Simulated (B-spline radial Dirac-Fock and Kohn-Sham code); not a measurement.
The L3-M23M23 Auger spectrum of Lr⁴³⁺

System: Lr⁴³⁺, [Kr] 4d10 4f14.

Level of theory: multi-electron Dirac-Fock with separately optimised hole states, Breit and Lamb-shift corrections added in first order; a radial finite-basis atomic code. The two-hole levels come from diagonalising the Coulomb interaction among the jj configurations; intensities are independent-particle Coulomb rates. Kinetic energies are from the vacuum level. Correlation energy is missing from these numbers.

```csv
kinetic energy (eV),J,leading jj holes (weight),leading LS term (weight),intensity (%)
5670.0,0,M2M2 (1.00),³P0 (0.66),0.1
7312.0,2,M2M3 (1.00),¹D2 (0.67),34.4
7325.8,1,M2M3 (1.00),³P1 (1.00),15.0
8922.6,0,M3M3 (1.00),¹S0 (0.66),12.0
8951.0,2,M3M3 (1.00),³P2 (0.67),38.5
```

The strongest line, by its leading LS label ³P2, lies at 8951.0 eV. The mean weight of the leading component is 1.00 in jj and 0.73 in LS coupling, so jj labels describe these levels better.

Values without a named source are computed, but for edge energies of neutral atoms, which are taken from tables.
